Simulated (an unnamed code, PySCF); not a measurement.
Gas-phase reaction R1 + R2 + R3 → P1, each structure at its B3LYP-D3(BJ)/def2-SVP stationary point, reached from a drawn start (curvature not checked).
R1: BH5O6Si (SMILES OB(O)O[Si](O)(O)O), charge 0, multiplicity 1.
P1, BFH8O7Si (SMILES F.O.OB(O)O[Si](O)(O)O) (charge 0, multiplicity 1):
```xyz
18

O     -1.81939     0.41713     1.41733
Si    -0.47817     0.93757     0.62963
O     -0.74098     1.75396    -0.75316
O      0.46846     1.87687     1.61776
O      0.43404    -0.45909     0.34042
B      1.80853    -0.67749     0.45622
O      2.27359    -1.82354    -0.10642
O      2.62488     0.19619     1.09089
H     -2.16199    -0.43637     1.11160
H     -1.22468     1.22878    -1.43875
H      0.38445     2.83124     1.49813
H      3.22383    -1.92729     0.02724
H      2.13279     0.95181     1.46246
F     -1.50365    -1.89966    -0.26014
H     -0.62496    -1.54510    -0.04583
O     -1.80489    -0.13280    -2.35351
H     -1.11254    -0.41408    -2.96817
H     -1.87931    -0.87784    -1.72590
```
R2: HF (SMILES F), charge 0, multiplicity 1.
R3: H2O (SMILES O), charge 0, multiplicity 1.

P less R. No zero-point or thermal terms. One arrangement of each flexible species, with no search for the lowest. No counterpoise correction.

Cores are frozen in the correlated methods.

Run with the unnamed code (Gaussian basis) for Hartree–Fock, density functionals and correlated methods; PySCF for the D3/D4 terms. All values are computed, each at the level named.

| level | reaction energy (kcal/mol) |
|---|---|
| SVWN5/def2-TZVPP | -35.70 |
| r2SCAN/def2-TZVPP | -20.91 |
| r2SCAN-D4/def2-TZVPP | -21.85 |
| B3LYP/def2-TZVPP | -16.43 |
| PBE0/def2-TZVPP | -18.33 |
| MP2/cc-pV(D+d)Z | -28.02 |
| MP2/cc-pV(T+d)Z | -21.02 |
| MP2/cc-pV(Q+d)Z | … |
| SCS-MP2/cc-pV(D+d)Z | … |

### Question
Complete the blanks.

### Answer

- MP2/cc-pV(Q+d)Z, reaction energy (kcal/mol): -18.32
- SCS-MP2/cc-pV(D+d)Z, reaction energy (kcal/mol): -25.53

The unnamed code is a first-principles code.
